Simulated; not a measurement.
Reactions of FHOS$_{2}$W (`[OH][W]([F])(=[S])=[S]`).

Calculated with an electronic-structure code (gas phase, PBE0-D4/def2-TZVP geometries, no zero-point term in ΔE). CCSD(T)/CBS adds triple-zeta CCSD(T) − MP2 to the extrapolated MP2 energy (def2 sets, frozen cores). This one scheme is used for every species. DFT in def2-TZVPP. def2 core potentials past Kr. For W outer-core shells are correlated without core-valence functions, which leaves a few kJ/mol of doubt a bond. Each species was taken in one conformer, which may not be the lowest.

| reaction | CCSD(T)/CBS(def2) (kJ/mol) |
| --- | --- |
| `[OH][W]([F])(=[S])=[S]` + HCl → `[OH][W](=[S])(=[S])[Cl]` + H–F | -16 |
| `[OH][W]([F])(=[S])=[S]` + H₂O → `[OH][W]([OH])(=[S])=[S]` + H–F | ? |
| `[OH][W]([F])(=[S])=[S]` + `CNC` → `C[N](C)[W]([OH])(=[S])=[S]` + H–F | 8 |
| `[OH][W]([F])(=[S])=[S]` + NH₃ → `[NH2][W]([OH])(=[S])=[S]` + H–F | ? |
| `[OH][W]([F])(=[S])=[S]` + CH₃OH → `C[O][W]([F])(=[S])=[S]` + H₂O | -21 |
| `[OH][W]([F])(=[S])=[S]` + H–F → `[F][W]([F])(=[S])=[S]` + H₂O | -10 |
| `[OH][W]([F])(=[S])=[S]` + CH₄ → `[CH3][W]([OH])(=[S])=[S]` + H–F | ? |
| `[OH][W]([F])(=[S])=[S]` + CH₄ → `[CH3][W]([F])(=[S])=[S]` + H₂O | 100 |
| `[OH][W]([F])(=[S])=[S]` + `C=C(C)F` → `[CH3][W]([OH])(=[S])=[S]` + `C=C(F)F` | 157 |
| `[OH][W]([F])(=[S])=[S]` + HCl → `[F][W](=[S])(=[S])[Cl]` + H₂O | -27 |

Fill in the missing values. (An estimate is asked.)

The program gave: `[OH][W]([F])(=[S])=[S]` + H₂O → `[OH][W]([OH])(=[S])=[S]` + H–F: +17.8 kJ/mol; `[OH][W]([F])(=[S])=[S]` + NH₃ → `[NH2][W]([OH])(=[S])=[S]` + H–F: +32.1 kJ/mol; `[OH][W]([F])(=[S])=[S]` + CH₄ → `[CH3][W]([OH])(=[S])=[S]` + H–F: +115.4 kJ/mol.

Largest T1 diagnostic: 0.023, for `[OH][W]([OH])(=[S])=[S]`.

Wall-clock times of runs on species here (2 to 14 atoms): PBE0-D4/def2-TZVPP single point (19 runs), 0.15 to 4.5 s each on 2 to 8 threads, plus one NVIDIA H100 GPU for one of the runs; PBE0-D4/def2-TZVP vibrational analysis (19 runs), 0.8 s to 2.7 min each on 2 to 8 threads, plus one NVIDIA H100 GPU for one of the runs. They ran on various AMD EPYC and Arm Neoverse processors (where recorded). Some hosts and some GPUs were shared, and the program was a development build.
